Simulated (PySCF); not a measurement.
Geometry:
```
atom   x (Å)   y (Å)   z (Å)
  N1  -0.823   1.454   3.179
  C2  -0.502   1.532   2.081
 Si3   0.007   1.642   0.282
  C4  -1.309   0.690  -0.706
  C5  -1.385  -0.805  -0.384
  C6  -0.119  -1.590  -0.701
 Cl7   0.311  -1.388  -2.437
 Si8   1.438  -1.129   0.317
  C9   1.673   0.746   0.115
 H10   0.052   3.069  -0.061
 H11  -1.113   0.805  -1.773
 H12  -2.295   1.124  -0.527
 H13  -1.594  -0.944   0.681
 H14  -2.221  -1.238  -0.943
 H15  -0.338  -2.655  -0.595
 H16   2.568  -1.890  -0.214
 H17   1.159  -1.481   1.714
 H18   2.085   0.953  -0.872
 H19   2.396   1.116   0.838
```

- geometry: GFN2-xTB
- shielding tensors at PBE0/pcSseg-1 (GIAO)
- program: PySCF 2.14.0 with density-fitted response routines
- in vacuum, a single conformation, non-relativistic Hamiltonian

References, each an isolated molecule treated in the same way: TMS for ¹³C (186.93 ppm).

Question: Do the ¹³C shifts follow the atomic charges (in e)? Tabulate both.

Answer: 
```
atoms  hybridisation  δ (ppm)  σ para (ppm)  Hirshfeld    IAO  Mulliken  ESP-fitted
   C2             sp    125.9          -202      -0.03  -0.16     -0.21       +0.19
   C6            sp3     49.8          -115      -0.08  -0.36     -0.50       -0.36
   C5            sp3     31.6           -92      -0.07  -0.25     -0.18       +0.01
   C4            sp3      9.1           -75      -0.16  -0.54     -0.54       -0.28
   C9            sp3    -12.1           -58      -0.25  -0.83     -0.84       -0.51
```

Correlation coefficients of δ with charge over these carbons: Hirshfeld +0.85, IAO +0.83, Mulliken +0.71, ESP-fitted +0.81; with the paramagnetic shielding -1.00. Among the 4 sp3 carbons alone: Hirshfeld +0.95, IAO +0.88, Mulliken +0.69, ESP-fitted +0.48. With so few points, grouped by hybridisation, these coefficients are fragile. Charge is one influence among several: hybridisation and low-lying excitations act through the paramagnetic term.

Carbons that carry Cl, above all several Cl atoms, come out too deshielded, partly because spin–orbit coupling is missing. Shifts are as computed. Against solution values, carbons near 30 ppm lie about +3 ppm off and those near 130 ppm about +5 ppm; carbons on Cl a further +6 ppm. Of 1309 compounds with measured shifts, 239 miss one by over three times the rms of a fit or turn the order of signals round; such compounds aren't used in these exercises.

The PBE0/pcSseg-1 NMR shielding run behind this (19 atoms in its input) took 1.9 min of wall time on one thread of Arm Neoverse N1, with a peak memory of 0.99 GiB. The host was shared, so the time is rough.
